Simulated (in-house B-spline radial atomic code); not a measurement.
**Solving the quasi-particle equation for 5f up of the einsteinium ion Es⁶⁺**

Configuration [Rn] 5f7, highest spin, start Hartree-Fock; correlation leaves out the 10 deepest shells. Computed with a B-spline radial code for spherical atoms: all electrons, scalar-relativistic (spin-free one-electron X2C), finite nucleus, each spin shell either full or empty, empty states to l = 9 with an (l + 1/2)⁻⁴ tail; G0W0 by contour deformation at full frequency.

At the mean-field level ε = -99.314 eV the matrix elements are Σx = -60.001 eV, v_xc = -60.001 eV and Σc(ε) = 0.372 eV, and the slope of the correlation self-energy is dΣc/dω = -0.0358. The quasi-particle energy solves E = ε + Σx − v_xc + Σc(E).

Task: What does the linearised equation give?

Result: Z = 1/(1 − dΣc/dω) = 1/1.0358 = 0.9654. The first-order shift is Σx − v_xc + Σc(ε) = -60.001 − (-60.001) + (0.372) = 0.372 eV, so E ≈ ε + Z × shift = -99.314 + 0.9654 × (0.372) = -98.955 eV.

Task: How does that compare with the full solution and with static screening?

Result: Solving the equation at full frequency dependence gives E = -98.955 eV, where Σc = 0.359 eV and the weight is 0.966; the linearised value is off by 0 meV. Leaving Z out would give -98.942 eV. Static COHSEX puts -3.145 eV in place of Σc and gives -102.459 eV, 3.50 eV deeper.

Timing: the run behind this took 6.1 s (wall time) on one thread of Arm Neoverse N1. The host was shared with other jobs.
